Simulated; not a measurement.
Cm34+, 62 electrons, occupied as [Kr] 4d10 4f14 5s2. Method: scalar-relativistic Kohn-Sham, PBEsol, spin-polarised, spherical densities, finite nucleus; Fermi nuclear charge, rms radius 5.8153 fm; computed with a radial shooting solver on a logarithmic mesh with Libxc functionals.

X-ray form factor f0, the Fourier transform of the density (f0(0) = 62):

sin(theta)/lambda (1/angstrom),f0 (electrons)
0.05,61.911
0.1,61.645
0.15,61.206
0.2,60.599
0.25,59.834
0.3,58.920
0.4,56.694
0.5,54.033
0.6,51.056
0.8,44.633
1,38.267
1.25,31.228
1.5,25.636
2,18.533

Time and hardware: the run behind this needed 0.23 s of wall time on one thread (processor not recorded).
